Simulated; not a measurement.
Program: an electronic-structure code.

The input (input.yaml):

```yaml
crystal:
  lattice:
    - [5.048742, 0.0, 0.0]
    - [0.0, 5.048742, 0.0]
    - [0.0, 0.0, 19.1647]
  atoms:
    - { symbol: H, position: [0.4277868, 0.0, 0.0521793] }
    - { symbol: H, position: [0.0722132, 0.0, 0.0521793] }
    - { symbol: H, position: [0.9277868, 0.0, 0.0521793] }
    - { symbol: H, position: [0.5722132, 0.0, 0.0521793] }
    - { symbol: H, position: [0.4277868, 0.5, 0.0521793] }
    - { symbol: H, position: [0.0722132, 0.5, 0.0521793] }
    - { symbol: H, position: [0.9277868, 0.5, 0.0521793] }
    - { symbol: H, position: [0.5722132, 0.5, 0.0521793] }
    - { symbol: C, position: [0.25, 0.0, 0.0852974] }
    - { symbol: C, position: [0.75, 0.0, 0.0852974] }
    - { symbol: C, position: [0.25, 0.5, 0.0852974] }
    - { symbol: C, position: [0.75, 0.5, 0.0852974] }
    - { symbol: C, position: [0.25, 0.25, 0.1318674] }
    - { symbol: C, position: [0.75, 0.25, 0.1318674] }
    - { symbol: C, position: [0.25, 0.75, 0.1318674] }
    - { symbol: C, position: [0.75, 0.75, 0.1318674] }
    - { symbol: C, position: [0.0, 0.25, 0.1784374] }
    - { symbol: C, position: [0.5, 0.25, 0.1784374] }
    - { symbol: C, position: [0.0, 0.75, 0.1784374] }
    - { symbol: C, position: [0.5, 0.75, 0.1784374] }
    - { symbol: C, position: [0.0, 0.0, 0.2250074] }
    - { symbol: C, position: [0.5, 0.0, 0.2250074] }
    - { symbol: C, position: [0.0, 0.5, 0.2250074] }
    - { symbol: C, position: [0.5, 0.5, 0.2250074] }
    - { symbol: C, position: [0.25, 0.0969069, 0.2694903] }
    - { symbol: C, position: [0.75, 0.0969069, 0.2694903] }
    - { symbol: C, position: [0.25, 0.4030931, 0.2507057] }
    - { symbol: C, position: [0.75, 0.4030931, 0.2507057] }
    - { symbol: W, position: [0.5762102, 0.8766621, 0.5572723] }
    - { symbol: F, position: [0.5762102, 0.8766621, 0.4617843] }
    - { symbol: F, position: [0.4582798, 1.2194075, 0.5572723] }
    - { symbol: F, position: [0.2334648, 0.7587317, 0.5572723] }
    - { symbol: F, position: [0.6941405, 0.5339167, 0.5572723] }
    - { symbol: F, position: [0.9189555, 0.9945925, 0.5572723] }
    - { symbol: F, position: [0.5762102, 0.8766621, 0.6527604] }
basis:
  ecutwfc: 420.0
kpoints:
  mp_grid: { grid: [2, 2, 1] }
hamiltonian:
  xc: pbe
  pseudopotentials: { kind: paw, paw: { folder: soft_1 } }
scf:
  occupations: { method: fermi_dirac, width: 0.02 }
  lower_state_search: "off"
  max_iter: 66
md:
  timestep: 0.5
  n_steps: 25
  ensemble: nve
  initial_velocities: zero
  seed: 17564
  initial_site_velocities:
    - { site: 28, velocity: [0.003372, 0.0, -0.009264] }
    - { site: 29, velocity: [0.003372, 0.0, -0.009264] }
    - { site: 30, velocity: [0.003372, 0.0, -0.009264] }
    - { site: 31, velocity: [0.003372, 0.0, -0.009264] }
    - { site: 32, velocity: [0.003372, 0.0, -0.009264] }
    - { site: 33, velocity: [0.003372, 0.0, -0.009264] }
    - { site: 34, velocity: [0.003372, 0.0, -0.009264] }
  constraints: [{ sites: [0, 1, 2, 3, 4, 5, 6, 7, 8, 9, 10, 11, 12, 13, 14, 15] }]
  masses: [{ species: H, mass: 0.0 }]
```

Run as:

```bash
$ dft run input.yaml --threads 1 --pin off --max-ram 3072MiB --backend cpu --events-out ev --progress --plain --runs-dir out
```

Task: What does the program answer?

Result: The input was rejected before any iteration.

```
Error: invalid value for `md.masses[].mass`: must be finite and > 0; got 0 u
```

Run time: the PBE dynamics run behind this (35 atoms in its input) lasted 0.02 s of wall time on one thread of AMD EPYC 9R45 (Zen 5). The host was shared, and the program was a development build.
